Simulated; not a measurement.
Values are calculated unless marked as measured or tabulated.
Correlation energies from several functionals, in hartree. Species: B3+ [He]; Au [Xe] 4f14 5d10 6s1; Sb4+ [Kr] 4d10 5s1; Md90+ [Ne] 3s1. Code: a radial shooting solver on a logarithmic mesh with Libxc functionals. Model: non-relativistic Kohn-Sham, exchange-only B88, spin-polarised, spherical densities, point nucleus. Every spin shell is full or empty, so the densities are truly spherical. Functionals are evaluated on that one density, not self-consistently.

functional,B3+,Au,Sb4+,Md90+
PW92,-0.16256,-8.2017,-4.6708,-1.6068
VWN5,-0.16343,-8.2353,-4.6916,-1.6100
PZ,-0.16186,-8.2077,-4.6688,-1.6131
Wigner,-0.10593,-4.2574,-2.5226,-0.57847
Chachiyo,-0.15942,-8.1108,-4.6118,-1.6000
PBEsol,-0.059419,-5.4064,-2.9279,-0.56818
LYP,-0.049918,-4.2820,-2.4519,-0.57168
P86,-0.052702,-5.4263,-2.9315,-1.1191
PW91,-0.055220,-5.1797,-2.8041,-0.61665
AM05,-0.14167,-7.7266,-4.3568,-1.4565
OP (B88),-0.069187,-4.1959,-2.3919,-0.54659
TPSS,-0.047368,-4.8265,-2.5910,-0.47164
revTPSS,-0.049740,-4.8680,-2.6180,-0.47656
SCAN,-0.042305,-4.8724,-2.5736,-0.48017
B95,-0.060228,-5.9782,-3.1857,-0.86580

Time and hardware: 4 timed runs behind this needed 0.1 to 0.41 s of wall time each, on one thread (processor not recorded).
